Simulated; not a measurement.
The same ligand exchange along the group B, Al, Ga, In.

Gas-phase electronic energies from the program, PBE0-D4/def2-TZVP geometries. CCSD(T)/CBS adds triple-zeta CCSD(T) − MP2 to the extrapolated MP2 energy (def2 sets, frozen cores). This one scheme is used for every species. DFT in def2-TZVPP. def2 core potentials past Kr. For Ga, In outer-core shells are correlated without core-valence functions, which leaves a few kJ/mol of doubt a bond. Scalar relativity is left out up to krypton. One conformer a species, not always the lowest.

| reaction | CCSD(T)/CBS(def2) (kJ/mol) |
| --- | --- |
| `BSC` + `CCO` → `BOCC` + CH₃SH | -44 |
| `C[S][AlH2]` + `CCO` → `CC[O][AlH2]` + CH₃SH | -24 |
| `C[S][GaH2]` + `CCO` → `CC[O][GaH2]` + CH₃SH | 37 |
| `C[S][InH2]` + `CCO` → `CC[O][InH2]` + CH₃SH | ? |

Question: Fill in the missing values. (An estimate is asked.)

Answer: The calculation gave: `C[S][InH2]` + `CCO` → `CC[O][InH2]` + CH₃SH: +57.2 kJ/mol.

Largest T1 diagnostic: 0.016, for `CC[O][InH2]`.

Wall times of runs on species here: PBE0-D4/def2-TZVP vibrational analysis (9 runs), 7.5 s to 5.3 min each. They ran on 2 to 4 threads of various AMD EPYC, Arm Neoverse and Intel Xeon processors (where recorded). Some shared hosts; development build.
